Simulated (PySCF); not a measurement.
Species: C7H10F (doublet state).
Atom-mapped SMILES: `[CH3:1][C:2]1=[CH:3][C@H:4]([CH:5][F:6])[CH2:7][CH2:8]1` (hydrogens: H9, H10, H11 on C1; H12 on C3; H13 on C4; H14 on C5; H15, H16 on C7; H17, H18 on C8)

Geometry (GFN2-xTB, Å), atoms numbered from 1 in this order:
```xyz
18
C7H10F angstrom
C      2.0329    1.3000   -0.4793
C      0.8167    0.4585   -0.3066
C     -0.4384    0.7790   -0.5916
C     -1.4128   -0.3223   -0.2244
C     -2.1493    0.1033    0.9832
F     -3.3182    0.7552    0.8106
C     -0.4834   -1.5268    0.0440
C      0.9180   -0.9344    0.2549
H      2.7229    0.8287   -1.1791
H      2.5513    1.4082    0.4735
H      1.7725    2.2865   -0.8538
H     -0.7894    1.7212   -0.9742
H     -2.1316   -0.5164   -1.0246
H     -1.6661    0.3552    1.9124
H     -0.4851   -2.1810   -0.8269
H     -0.8208   -2.1032    0.9033
H      1.1811   -0.8880    1.3150
H      1.6909   -1.5176   -0.2480
```

The hyperfine couplings belong to this conformer and change with its torsions.

The calculation used PySCF 2.14.0, UKS B3LYP, pcH-1 on C F H, non-relativistic, mean-field spin-orbit, GIAO. Isolated species at its GFN2-xTB geometry (one conformer only). Couplings are sensitive to structure, and on GFN2-xTB geometries they can be far from those on DFT ones. No stability test was run, so a lower SCF solution isn't excluded.

The isotropic 13C couplings are +163.6, +58.6, +23.2, -19.1, +5.3, -2.4, +1.6 MHz. Assign them to C1; C2; C3; C4; C5; C7; C8.

| site | a_iso (MHz) | ρ(0) (bohr⁻³) | position | distance from C5 (Å) | spin population | largest \|T\| (MHz) |
| --- | --- | --- | --- | --- | --- | --- |
| C1 | +1.6 | +0.0015 | 4 bonds from C5 | 4.59 | 0.00 | 0.8 |
| C2 | +5.3 | +0.0047 | 3 bonds from C5 | 3.25 | +0.06 | 10.5 |
| C3 | +58.6 | +0.0521 | 2 bonds from C5 | 2.42 | +0.01 | 12.5 |
| C4 | -19.1 | -0.0170 | 1 bond from C5 | 1.48 | -0.06 | 3.6 |
| C5 | +163.6 | +0.1455 | largest spin population | 0.00 | +0.93 | 164.4 |
| C7 | +23.2 | +0.0206 | 2 bonds from C5 | 2.51 | +0.01 | 5.4 |
| C8 | -2.4 | -0.0022 | 3 bonds from C5 | 3.32 | 0.00 | 0.6 |

ρ(0) is the spin density at the nucleus and T the dipolar tensor; entries for several nuclei are means. Largest spin populations (Mulliken): C5 (+0.93), F6 (+0.07) and C2 (+0.06). C5 is the only atom above +0.15. The angles at C5 add up to 353.8°, so it is slightly pyramidal.

Means are taken over nuclei equivalent by connectivity, which assumes that they swap fast. The three 1H nuclei of mean +4.7 MHz run from 0.1 to 9.7 MHz in the frozen geometry.

Cost: the PySCF run behind this (18 atoms in its input) needed 84 s of wall time on one thread of Arm Neoverse V1, with a peak memory of 0.97 GiB. The host was shared, so the time is rough.
